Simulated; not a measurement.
Input file for In(H)2(OH)(HOMe) (CH7InO2), SMILES CO.[OH][InH2] (of its parts, which are bonded in the computed structure), neutral, multiplicity 1, PBE/def2-SVPD. The structure is a stationary point at B3LYP-D3(BJ)/def2-SVP. The structure was generated by enumeration; whether it is a known compound was not checked. The def2 effective core potentials stand for the cores of In; spin–orbit coupling is left out.

Input:
```yaml
crystal:
  periodic: [false, false, false]
  atoms:
    - {symbol: In, position_ang: [-0.70114456, -0.04030892, -0.23846685]}
    - {symbol: H, position_ang: [-1.49927092, -0.91792532, 1.02154521]}
    - {symbol: H, position_ang: [-0.85122105, -0.14237857, -1.96422445]}
    - {symbol: O, position_ang: [0.10045964, 1.70177769, 0.48206928]}
    - {symbol: H, position_ang: [0.33619829, 2.30825372, -0.23293894]}
    - {symbol: C, position_ang: [2.39265923, -0.36574000, 0.90482684]}
    - {symbol: O, position_ang: [1.47088823, -1.02048993, 0.02217073]}
    - {symbol: H, position_ang: [2.38290747, -0.82774148, 1.90588762]}
    - {symbol: H, position_ang: [2.03351510, 0.67035447, 0.98143647]}
    - {symbol: H, position_ang: [3.41305105, -0.39556967, 0.48900481]}
    - {symbol: H, position_ang: [1.61416542, -1.97571807, 0.02128348]}
basis:
  gaussian:
    orbitals: def2-SVPD
hamiltonian:
  xc: {name: PBE}
```

Output:

```
WARN dft: RAYON_NUM_THREADS=1 ignored (pool sized by the plan → 1); use --threads N
Functional definition: PBE
integrals: 0.08 GiB planned
1340 factors; their error is unknown
mean field: 0.58 GiB planned
mean field evaluation 1: about -10395.7584 eV, gradient 8.3e1 eV
mean field evaluation 2: about -10264.2240 eV, gradient 2.1e2 eV
mean field evaluation 4: about -10408.5467 eV, gradient 2.0e1 eV
mean field evaluation 8: about -10409.3151 eV, gradient 2.6e-1 eV
mean field evaluation 16: about -10409.2737 eV, gradient 1.2e-4 eV
mean field -10409.27366955 eV, -382.5337516967 hartree, gradient 4.1e-5 eV, S^2 0.000000; 0 other end points of the search recorded, 0 dependent functions left out
reference -10409.27372597 eV, -382.5337537704 hartree; 25, 25 occupied and 129, 129 virtual orbitals, 1340 factors
Total energy: -10409.27372597 eV, -382.5337537704 hartree
```

Self-consistency was reached.

Cost: roughly 3 core-seconds.
